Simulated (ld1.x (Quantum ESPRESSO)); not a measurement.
# americium: TM pseudisation with PBE, fully relativistic reference atom.

- Element: americium (Am)
- Generator: ld1.x (Quantum ESPRESSO) 7.5
- Type: norm-conserving Troullier–Martins (Kleinman–Bylander form)
- Functional: PBE
- Relativity: fully relativistic
- Frozen core: [Xe] 4f14 5d10
- Valence charge: 17
- Reference configuration: 5f7 6s2 6p6 6d0 7s1 7p0 (charge +1)
- Partial waves: 6s (bound): rc 1.65 bohr; 6p (bound): rc 2.20 bohr; 6d (bound, empty): rc 3.75 bohr; 5f (bound): rc 1.60 bohr
- Local potential: the f channel
- Core correction: Bessel-smoothed model core, default radius (core density twice the valence density)

Open shells are filled in proportion to 2j + 1 (rel_dist='average').

Occupied shells without a wave of their own: 7s. They enter only through the test configuration that unscreens the potential, and ld1.x also counts them in the model core charge.

All-electron outer shells of the reference configuration (PBE, scalar-relativistic, ld1.x):

| shell | level (eV) | outermost node (bohr) | outermost maximum (bohr) |
| --- | --- | --- | --- |
| 5p | -239.00 | 0.39 | 0.67 |
| 5d | -117.42 | 0.41 | 0.75 |
| 6s | -57.16 | 0.73 | 1.26 |
| 6p | -29.20 | 0.83 | 1.52 |
| 7s | -9.03 | 1.65 | 3.27 |
| 5f | -8.81 | 0.41 | 0.96 |
| 6d | -6.73 | 1.01 | 2.33 |
| 7p | -5.08 | 2.11 | 4.46 |

Question: Is a potential produced?

Answer: No. ld1.x (Quantum ESPRESSO) 7.5 stopped with "run_pseudo: Errors in PS-KS equation": the pseudo-atom solver did not find the valence states with the expected number of nodes, which is the usual sign of a ghost state. Before that it printed "Warning: n=2, l=0 expected 1 nodes, found 2".

The run behind this lasted 1.8 s of wall time on one thread (processor not recorded).
